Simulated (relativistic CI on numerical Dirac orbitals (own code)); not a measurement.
# Og18+: sensitivity of the levels to the model

Base calculation: Dirac-Coulomb-Breit CI, KLI orbitals optimised for each configuration, model QED (radiative potential, 1s self-energy scaled to tabulated hydrogen-like ionisation energies up to Z = 110 and extrapolated), unscaled Slater integrals.

Configurations in the expansion (outside the closed core [Xe] 4f14 5d10): 5f¹⁴6s²6p⁶, 5f¹⁴6s²6p⁵6d, 5f¹⁴6s²6p⁵6f, 5f¹⁴6s6p⁶6d, 5f¹³6s²6p⁶5g, 5f¹⁴6s²6p⁵7s, 5f¹³6s²6p⁶6d, 5f¹⁴6s²6p⁵6g, 5f¹⁴6s²6p⁵5g, 5f¹⁴6s6p⁶6f, 5f¹⁴6s²6p⁵7p. Double excitations out of closed p, d and f shells are left out; levels of such configurations are missing from the list, as are those of other unlisted configurations, and high levels can miss mixing partners.

The lowest level and the first level of each name with at least 55 % of one term (blank where a level has no safe partner in the second run):

| Level | Base (cm⁻¹) | Shift (cm⁻¹) |
| --- | --- | --- |
| 5f¹⁴6s²6p⁶ ¹S0 | 0 | 0 |
| 5f¹⁴6s²6p⁵6d ³P°0 | 524142 | +410 |
| 5f¹⁴6s²6p⁵6d ³P°1 | 541835 | +508 |
| 5f¹⁴6s²6p⁵6d ³F°3 | 552338 | +1000 |
| 5f¹⁴6s²6p⁵6d ³F°4 | 621111 | +1336 |
| 5f¹⁴6s²6p⁵6d ³D°3 | 648869 | +131 |
| 5f¹⁴6s²6p⁵6d ¹P°1 | 697032 | +18689 |
| 5f¹⁴6s²6p⁵7s ³P°2 | 924697 | -97 |
| 5f¹⁴6s²6p⁵7s ¹P°1 | 938389 | -565 |
| 5f¹⁴6s²6p⁵5g ³F°2 | 1142935 | +3625 |
| 5f¹³6s²6p⁶6d ³P°2 | 1152342 | -285 |
| 5f¹⁴6s²6p⁵5g ³F°3 | 1154944 | +2545 |
| 5f¹⁴6s²6p⁵5g ³H°6 | 1157592 | +1949 |
| 5f¹⁴6s²6p⁵5g ¹G°4 | 1173644 | +1339 |

At this charge energies of transitions that change n are usually good to better than 1 %, and those within a shell (Δn = 0) to a few per cent.

Task: One thing was changed in a second run, which moved the levels as shown. Which?
A. valence Slater integrals scaled by 0.9
B. Breit term removed
C. configuration mixing switched off
D. QED terms removed

Result: C. Configuration mixing switched off. Without mixing, levels that were pushed by configurations of the same parity and J return to their single-configuration places.

LS names give the leading component of a level, which can be under half, so a name can repeat, a term be missing and a line seem to break the LS rules.

Run times: two timed runs behind this needed 2.2 s of wall time each, on one thread of Arm Neoverse N1. The hosts were shared with other jobs.
